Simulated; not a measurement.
Total energies of C2H5FGa2 (`C=[C]([GaH2])[GaH][F]`).

Z-matrix (Å, degrees):
```
C
C 1 1.343
H 1 1.092 2 122.2
H 1 1.091 2 122.8 3 -180.0
Ga 2 1.958 1 117.6 3 -0.0
Ga 2 1.944 1 115.9 3 180.0
H 5 1.570 2 121.2 1 -180.0
H 5 1.572 2 116.9 1 -0.0
F 6 1.770 2 112.1 1 -0.0
H 6 1.556 2 134.3 1 180.0
```

Total charge 0; spin multiplicity 1. Correlated methods include outer-core shells of Ga, which these sets cover unevenly. Scalar relativity is left out up to krypton. All single points use the PBE0-D4/def2-TZVP geometry. It is one conformer, not always the lowest. Basis def2-TZVPP, the Gaussian-basis code of the program.

RPA on PBE orbitals: Hartree–Fock energy of these orbitals -4024.56207 Eh, correlation -1.61921 Eh (frozen core).

| functional | kind | energy without D4 (Eh) | D4 term (kJ/mol) |
| --- | --- | --- | --- |
| CAM-B3LYP | range-separated hybrid | -4029.00902 | -21.7 |
| B2PLYP | double hybrid | -4027.98607 | – |

(1) Give the same for LDA (SPW92), PBE, revPBE, BLYP, r2SCAN, B97M-V, PBE0, B3LYP, r2SCANh, r2SCAN0, HSE06 (plane-wave form), BHLYP, LC-ωPBE, ωB97X-V, ωB97M-V, PBE-QIDH. (An estimate is asked.)

B3LYP takes the VWN-RPA correlation (the form of Gaussian; ORCA's B3LYP/G). HSE06 is the plane-wave form, built on full-range PBE exchange. The double hybrids freeze the cores in their second-order part.

Results:

(1) The program gave:
```csv
functional,kind,energy without D4 (Eh),D4 term (kJ/mol)
LDA (SPW92),LDA,-4021.39692,–
PBE,GGA,-4028.04738,-24.5
revPBE,GGA,-4028.49834,-64.0
BLYP,GGA,-4028.93201,-52.4
r2SCAN,meta-GGA,-4028.72847,-5.7
B97M-V,meta-GGA with VV10,-4028.07271,–
PBE0,"global hybrid, 25 % exact exchange",-4028.13574,-20.9
B3LYP,"global hybrid, 20 %",-4028.94690,-40.0
r2SCANh,"meta-GGA hybrid, 10 %",-4028.69715,-6.2
r2SCAN0,"meta-GGA hybrid, 25 %",-4028.65259,-7.0
HSE06 (plane-wave form),screened hybrid,-4028.12572,-19.8
BHLYP,"global hybrid, 50 %",-4028.70104,-35.1
LC-ωPBE,long-range corrected hybrid,-4028.22837,–
ωB97X-V,range-separated hybrid GGA with VV10,-4028.42976,–
ωB97M-V,range-separated hybrid meta-GGA with VV10,-4028.56504,–
PBE-QIDH,double hybrid,-4027.44029,–
```

LC-ωPBE has ω = 0.4 bohr⁻¹.

Wall-clock times of runs on this molecule (10 atoms): LC-wPBE/def2-TZVPP single point, 5.5 s on 2 threads; PBE0-D4/def2-TZVPP single point, 6.5 s on 2 threads; wB97X-V/def2-TZVPP single point, 15 s on 2 threads; wB97M-V/def2-TZVPP single point, 22 s on 2 threads; PBE0-D4/def2-TZVP relaxation, 23 s on one NVIDIA H100 GPU, with 2 threads; PBE0-D4/def2-TZVP vibrational analysis, 59 s on one NVIDIA H100 GPU, with 2 threads. The processor was AMD EPYC 7R13. The hosts and some GPUs were shared with other jobs. The program was a development build.
